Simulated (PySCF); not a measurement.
Al(F)2(Cl)(NH3) (AlClF2H3N), SMILES N.[Al]([F])([Cl])[F] (of its parts, which are bonded in the computed structure), neutral, multiplicity 1. Atoms are numbered in the order given.

```xyz
8

Al     0.2652     0.2699     0.0000
F      0.8326     0.9423     1.4224
F      0.8326     0.9423    -1.4224
Cl    -0.0803    -1.8217     0.0000
N     -1.6070     1.0091     0.0000
H     -2.3011     0.2570     0.0000
H     -1.7602     1.5894    -0.8295
H     -1.7602     1.5894     0.8295
```
Charge 0, spin multiplicity 1.

Coordinates come from a B3LYP-D3(BJ)/def2-SVP optimisation.

Calculation: B3LYP/def2-TZVP in PySCF.

Atomic charges (e):

```json
[
 {"atom": "Al1", "IAO": "1.33", "Mulliken": "0.72"},
 {"atom": "F2", "IAO": "-0.60", "Mulliken": "-0.38"},
 {"atom": "F3", "IAO": "-0.60", "Mulliken": "-0.38"},
 {"atom": "Cl4", "IAO": "-0.42", "Mulliken": "-0.32"},
 {"atom": "N5", "IAO": "-0.64", "Mulliken": "-0.51"},
 {"atom": "H6", "IAO": "0.31", "Mulliken": "0.29"},
 {"atom": "H7", "IAO": "0.31", "Mulliken": "0.29"},
 {"atom": "H8", "IAO": "0.31", "Mulliken": "0.29"}
]
```
